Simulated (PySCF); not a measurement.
This PySCF input asks for the NMR shieldings of `B([C@H]1C[C@@H](C=C)C1)(F)Br`, C$_{6}$H$_{9}$BBrF; the geometry comes from GFN2-xTB.

```python
import basis_set_exchange as bse
import numpy as np
from pyscf import gto, dft
from pyscf.prop import nmr

atoms = """
C    -2.985199   -0.278478   -0.617124
C    -1.684960   -0.500688   -0.565006
C    -0.680922    0.481927   -0.072824
C     0.310739   -0.040837    0.987537
C     1.509418    0.478159    0.152981
B     2.687184   -0.508981   -0.178246
F     3.941773   -0.108369   -0.211192
Br    2.391791   -2.311061   -0.619371
C     0.512034    0.749446   -1.013361
H    -3.675551   -1.019582   -0.981425
H    -3.414676    0.656766   -0.296242
H    -1.276915   -1.449141   -0.891154
H    -1.173218    1.403732    0.239365
H     0.216075    0.394370    1.979419
H     0.285471   -1.126536    1.074959
H     1.883006    1.423324    0.555091
H     0.567823    1.746889   -1.442311
H     0.577367    0.015376   -1.816248
"""
names = dict.fromkeys(["C", "B", "F", "Br", "H"], "pcSseg-1")
basis = {el: gto.basis.parse(bse.get_basis(n, elements=[el], fmt="nwchem")) for el, n in names.items()}
mol = gto.M(atom=atoms, basis=basis, charge=0, verbose=0)
mf = dft.RKS(mol, xc="PBE0")
mf.grids.level = 2
mf.grids.alignment = dft.numint.BLKSIZE   # the property module wants whole blocks of grid points
mf.conv_tol = 1e-9
mf.kernel()

calc = nmr.RKS(mf)   # GIAO
C = mf.mo_coeff
Co = C[:, mf.mo_occ > 0]
resp = mf.gen_response(singlet=True, hermi=2)
def vind(x):   # induced exchange potential for any number of trial vectors
    d = np.einsum("pi,xij,qj->xpq", C, 2 * x.reshape(-1, C.shape[1], Co.shape[1]), Co, optimize=True)
    return np.einsum("xpq,pi,qj->xij", resp(d - d.transpose(0, 2, 1)), C, Co, optimize=True).ravel()
mo1, _ = nmr.rhf.solve_mo1(calc, with_cphf=vind)
sigma = calc.kernel(mo1)
for i, s in enumerate(sigma):   # ppm
    print("%2d %-2s %9.2f" % (i, mol.atom_pure_symbol(i), np.trace(s) / 3))
```

Task: Give the expected output.

Result: 
```
 0 C      67.24
 1 C      33.93
 2 C     145.94
 3 C     155.37
 4 C     163.60
 5 B      47.72
 6 F     167.31
 7 Br   2363.37
 8 C     155.37
 9 H      26.58
10 H      26.49
11 H      25.29
12 H      28.75
13 H      29.33
14 H      29.43
15 H      29.45
16 H      29.27
17 H      29.73
```

These numbers come from an equivalent density-fitted implementation of the same equations, which agrees with the script to about 0.01 ppm for H and up to a few tenths of a ppm for heavy atoms, so last digits may differ.

Relativistic effects, spin–orbit coupling among them, are left out; they matter for Br and for the light atoms bonded to it.

Size and cost of the density-fitted run: 222 basis functions, 85 s wall time on 1 thread of an Arm Neoverse N1, shared host; peak memory 1.1 GiB.
